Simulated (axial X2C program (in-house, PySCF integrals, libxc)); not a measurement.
# Curves of SCmS(+3) from open-shell CI on f(δφ)3 f(π)0

Computed with an axial X2C code built on PySCF integrals: two-component X2C with atomic mean-field Coulomb and Gaunt terms, basis S dyall-v2z, Cm dyall-v2z (cores contracted in-house). Orbitals come from Hartree–Fock averaged over the configuration Cm f(δφ)3 f(π)0; CI then distributes these electrons over the f(δφ), f(π) shells of Cm.

Scan along the symmetric stretch (R is each bond); masses S 31.972 u, Cm 247.070 u, S 31.972 u. Energies in cm⁻¹ from the lowest point; levels are followed by energy order within each Ω. Lowest level at 3.026 Å: 100% f(δφ)3.

```tsv
R (Å)	(1)Ω=7/2	(1)Ω=5/2	(1)Ω=3/2	(1)Ω=17/2	(2)Ω=7/2	(2)Ω=5/2	(2)Ω=3/2
2.814	1996	4325	6935	17676	17902	18203	19244
2.920	441	2809	5494	16161	16405	16686	17745
3.026	0	2390	5123	15747	16014	16271	17337
3.147	457	2859	5625	16224	16520	16747	17812
3.268	1609	4014	6800	17388	17713	17912	18969
3.404	3415	5789	8214	19217	19533	19724	20662
3.571	6084	8472	11264	21874	22269	22402	23427
```

(1) Fit the curves (1)Ω=7/2, (1)Ω=17/2, (2)Ω=5/2 near their minima.

The 7 lowest curves are shown; the next is (1)Ω=1/2, from 19878 cm⁻¹.

There is no dynamic correlation: spin–orbit spacings and, for f shells, spacings inside one term are the most reliable numbers, splittings between terms come out too wide, and energies between configurations are not reliable, so the lowest level need not be the ground state of the molecule. At most 6 roots were kept for each Ω > 0 (twice that for Ω = 0) within 3.5 eV of the lowest, so higher up levels can be missing between those listed; levels with Ω > 0 are doubly degenerate and listed once, Ω = 0 levels singly. States that fill the shells left empty in the average are placed too high. The molecule was held linear; bending was not examined.

Answers

(1) From the open-shell CI curves, Te from the lowest:

```csv
level,Te (cm⁻¹),Re (Å),ωe (cm⁻¹)
(1)Ω=7/2,0,3.025,193.5
(1)Ω=17/2,15748,3.023,192.5
(2)Ω=5/2,16270,3.022,193.6
```

Without dynamic correlation distances can be off by several hundredths of an Å (long for ionic bonds, short for multiple bonds) and the wavenumbers are rough.

Run times: 9 timed runs behind this (inputs of 3 atoms) took 4 s to 1.8 min of wall time each (median 4.7 s), on one thread of Arm Neoverse N1. The hosts were shared with other jobs.
